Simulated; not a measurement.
Reactions of H₈O₂Si₃, SMILES `O[SiH2][SiH](O)[SiH3]`.

Isolated molecules relaxed with PBE0-D4/def2-TZVP; ΔE leaves out vibrations. CCSD(T)/CBS adds triple-zeta CCSD(T) − MP2 to the extrapolated MP2 energy (def2 sets, frozen cores). This one scheme is used for every species, atoms too. Functionals use def2-TZVPP. Open shells (•) are unrestricted, without spin–orbit coupling. Spin–orbit coupling would lower the free atoms: a little for O, Si. def2 core potentials past Kr. Bonds to Ga, Te are less sure, by a few kJ/mol each and by 10 to 20 or more in all where they break to atoms, as the def2 sets lack core-valence functions. Scalar relativity is left out up to krypton. Each species was taken in one conformer, which may not be the lowest.

```
                                                                                       reaction  ωB97X-V (kcal/mol)  CCSD(T)/CBS(def2) (kcal/mol)
                                  `O[SiH2][SiH](O)[SiH3]` + H₂S → `O[SiH2][SiH]([SiH3])S` + H₂O                 4.1                           2.4
                                              `O[SiH2][SiH](O)[SiH3]` → `O[SiH]([SiH3])O[SiH3]`               -30.7                         -31.6
                                               `O[SiH2][SiH](O)[SiH3]` → `O[SiH2][SiH2]O[SiH3]`               -23.6                         -24.3
                                                  `O[SiH2][SiH](O)[SiH3]` → 8 H• + 2 O• + 3 Si•              1025.0                        1022.3
                  `O[SiH2][SiH](O)[SiH3]` + `CN[SiH2]N` → `N[SiH2]N[SiH2]O` + `C[SiH](O)[SiH3]`               -39.6                         -41.8
                                    `O[SiH2][SiH](O)[SiH3]` + H₂S → `O[SiH]([SiH3])S` + silanol               -17.3                         -18.1
                `O[SiH2][SiH](O)[SiH3]` + `C=C[Te]C=C` → `C=C[Te][SiH3]` + `C=C[SiH](O)[SiH2]O`               -21.5                         -21.5
`O[SiH2][SiH](O)[SiH3]` + `C[SiH](F)[O][AlH2]` → `O[SiH]([SiH3])[O][AlH2]` + `C[SiH](F)[SiH2]O`                 4.6                           5.0
               `O[SiH2][SiH](O)[SiH3]` + `[CH3][GaH2]` → `O[SiH2][SiH2]O` + `[SiH3][CH2][GaH2]`                -1.4                          -2.5
               `O[SiH2][SiH](O)[SiH3]` + `OC(F)[SiH3]` → `FC([SiH3])O[SiH3]` + `O[SiH2][SiH2]O`               -19.0                         -19.4
```

Largest T1 diagnostic: 0.013, for `O[SiH]([SiH3])[O][AlH2]`.

Wall times of runs on species here (3 to 14 atoms): PBE0-D4/def2-TZVPP single point (22 runs), 0.2 to 10 s each on 2 to 4 threads, plus one NVIDIA H100 GPU for one of the runs; wB97X-V/def2-TZVPP single point (22 runs), 0.45 to 20 s each on 2 to 4 threads, plus one NVIDIA H100 GPU for one of the runs; CCSD(T)/def2-TZVPP single point (22 runs), 0.3 s to 16 min each on 2 to 4 threads, plus one NVIDIA H100 GPU for 2 of the runs; PBE0-D4/def2-TZVP vibrational analysis (16 runs), 0.8 s to 11 min each on 2 to 4 threads, plus one NVIDIA H100 GPU for one of the runs. They ran on various AMD EPYC and Arm Neoverse processors (where recorded). Some hosts and some GPUs were shared with other jobs. The program was a development build.
